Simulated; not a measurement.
All-electron atom: Cu+ in [Ar] 3d10.

All-electron calculation, Dirac Kohn-Sham, LDA (Slater exchange, Perdew-Zunger correlation), spin-unpolarised, spherical densities, point nucleus. Program: a radial shooting solver on a logarithmic mesh with Libxc functionals.

Energy parts (eV):
| part | energy |
|---|---|
| total | -44953.255 |
| kinetic | 45713.795 |
| electron-nucleus | -108194.426 |
| Hartree | 19290.209 |
| exchange-correlation | -1762.834 |

Orbitals (lengths in bohr, moments of r in powers of bohr; r(max) is where P^2 peaks):
| orbital | occ. | eigenvalue (eV) | <1/r> | r(max) | small-component weight |
|---|---|---|---|---|---|
| 1s1/2 | 2 | -8839.829 | 29.11 | 0.03416 | 1.09e-02 |
| 2s1/2 | 2 | -1068.475 | 6.347 | 0.1970 | 2.06e-03 |
| 2p1/2 | 2 | -938.2824 | 6.309 | 0.1563 | 2.05e-03 |
| 2p3/2 | 4 | -917.8298 | 6.169 | 0.1591 | 2.02e-03 |
| 3s1/2 | 2 | -122.8047 | 2.000 | 0.6143 | 4.55e-04 |
| 3p1/2 | 2 | -82.4666 | 1.866 | 0.6143 | 4.07e-04 |
| 3p3/2 | 4 | -79.8807 | 1.832 | 0.6224 | 3.98e-04 |
| 3d3/2 | 4 | -14.1718 | 1.391 | 0.5989 | 2.52e-04 |
| 3d5/2 | 6 | -13.8974 | 1.379 | 0.6021 | 2.49e-04 |

The highest occupied level is 3d5/2 at -13.897 eV. Summed over all electrons, <r^2> = 19.82 bohr^2, which gives a Langevin (diamagnetic) susceptibility term of -15.7 x 10^-6 cm^3/mol. The density falls to 0.001 e/bohr^3 at r = 3.31 bohr.

Time and hardware: the run behind this took 0.11 s of wall time on one thread (processor not recorded).
